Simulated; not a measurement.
Results of a calculation; reference values are marked as such.
Ho III, configuration [Xe] 4f10 5d1 (not the ground configuration).

Code: a radial shooting solver on a logarithmic mesh with Libxc functionals. Model: scalar-relativistic Kohn-Sham, r2SCAN, spin-polarised, spherical densities, finite nucleus; open shells are filled with parallel spins first (spin-orbit coupling, left out, can overturn this in heavy ions); meta-GGA in the generalised Kohn-Sham scheme; Fermi nuclear charge, rms radius 5.2022 fm.

Energy parts (hartree):
part                       energy
total                 -12615.7379
kinetic                13642.2341
electron-nucleus      -30866.8804
Hartree                 4879.1154
exchange-correlation    -270.2071

Orbitals (lengths in bohr, moments of r in powers of bohr; r(90%) holds 90 % of the orbital's charge):
orbital  occ.  eigenvalue (hartree)  r(90%)      <r^2>   <1/r>      <r>
1s up       1             -2042.849  0.0376  0.0005884   76.04  0.02074
1s down     1             -2042.849  0.0376  0.0005884   76.04  0.02074
2s up       1             -343.1835   0.136   0.009168   17.70  0.08808
2s down     1             -343.1815   0.136   0.009167   17.70  0.08807
2p up       3             -304.0008   0.127   0.007444   16.38  0.07807
2p down     3             -303.9989   0.127   0.007444   16.38  0.07807
3s up       1             -77.62391   0.337    0.06026   6.530   0.2296
3s down     1             -77.54250   0.336    0.06018   6.535   0.2295
3p up       3             -65.58955   0.342    0.06066   6.104   0.2287
3p down     3             -65.50795   0.342    0.06057   6.109   0.2286
3d up       5             -50.30116   0.323    0.05080   5.778   0.2080
3d down     5             -50.23751   0.323    0.05069   5.783   0.2078
4s up       1             -16.20342   0.744     0.3033   2.747   0.5185
4s down     1             -16.02583   0.744     0.3035   2.746   0.5186
4p up       3             -12.21888   0.798     0.3430   2.520   0.5492
4p down     3             -12.04240   0.798     0.3432   2.518   0.5494
4d up       5              -6.81238   0.892     0.4098   2.227   0.5944
4d down     5              -6.63608   0.894     0.4112   2.224   0.5952
4f up       7              -0.92472    1.34     0.7994   1.670   0.7826
4f down     3              -0.76201    1.39     0.8587   1.643   0.8051
5s up       1              -2.61103    1.81      1.777   1.055    1.257
5s down     1              -2.52008    1.83      1.814   1.040    1.270
5p up       3              -1.65351    2.15      2.442  0.8886    1.468
5p down     3              -1.57978    2.17      2.487  0.8773    1.481
5d up       1              -0.56592    3.51      6.008  0.5694    2.263
5d down     0              -0.50166    3.59      6.232  0.5629    2.297

The highest occupied level is 5d up at -15.399 eV. The spin density at the nucleus is 3.03 e/bohr^3 (1s 0.03, 2s -0.80, 3s -15.17, 4s 4.43, 5s 14.54).

Time and hardware: the calculation behind this needed 0.18 s of wall time on one thread (processor not recorded).
